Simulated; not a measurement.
Program: an electronic-structure code.

The input (input.yaml):

```yaml
crystal:
  periodic: [false, false, false]
  atoms:
    - { symbol: Al, position_ang: [-0.701848, 0.296333, -0.371087] }
    - { symbol: Si, position_ang: [0.785846, 0.118765, 1.551794] }
    - { symbol: "N", position_ang: [-0.378817, -0.508642, -1.923358] }
    - { symbol: H, position_ang: [0.436458, -1.076596, -2.128908] }
    - { symbol: Cl, position_ang: [-2.515763, 1.425742, -0.293779] }
    - { symbol: H, position_ang: [0.838092, -1.298644, 2.047338] }
    - { symbol: H, position_ang: [2.184699, 0.511668, 1.169596] }
    - { symbol: H, position_ang: [0.340264, 0.996754, 2.682076] }
    - { symbol: H, position_ang: [-0.98903, -0.465281, -2.733672] }
magnetization:
  spin_polarized: true
basis:
  gaussian: { orbitals: cc-pVDZ }
hamiltonian:
  xc: pbe0
  dispersion: d4
neb:
  order_check: false
  images: 5
  f_tol: 0.05
  max_iterations: 8
  max_displacement: 0.02
  optimiser: bfgs
  final_atoms:
    - { symbol: Al, position_ang: [-1.38199142, 0.68709057, -0.78415245] }
    - { symbol: Si, position_ang: [1.10130962, -0.3855949, 0.909519] }
    - { symbol: "N", position_ang: [0.06102002, -0.33872847, -0.5073991] }
    - { symbol: H, position_ang: [-1.90767843, 1.72401423, 0.27873716] }
    - { symbol: Cl, position_ang: [-2.37867229, 0.44335222, -2.64936024] }
    - { symbol: H, position_ang: [1.09985741, -1.7369017, 1.56403947] }
    - { symbol: H, position_ang: [2.52294084, -0.04010202, 0.57228663] }
    - { symbol: H, position_ang: [0.55908713, 0.62870196, 1.8695962] }
    - { symbol: H, position_ang: [0.3240281, -0.98173289, -1.25326667] }
  initial_path: idpp
```

Launched with:

```bash
$ dft run input.yaml --threads 2 --pin off --max-ram 3072MiB --backend cpu --events-out ev --progress --plain --runs-dir out
```

Q: Does this input run?

A: The input was rejected before any iteration.

```
Error: YAML parse error: error: line 26 column 14: unknown variant `bfgs`, expected one of quadratic_models, fire, lbfgs
  --> <input>:26:14
   |
24 |   max_iterations: 8
25 |   max_displacement: 0.02
26 |   optimiser: bfgs
   |              ^ unknown variant `bfgs`, expected one of quadratic_models, fire, lbfgs
27 |   final_atoms:
28 |     - { symbol: Al, position_ang: [-1.38199142, 0.68709057, -0.78415245] }
```

Timing: the PBE0-D4/cc-pVDZ path search behind this (9 atoms in its input) lasted 0.02 s of wall time on 2 threads of Arm Neoverse V2. The host was shared with other jobs. The program was a development build.
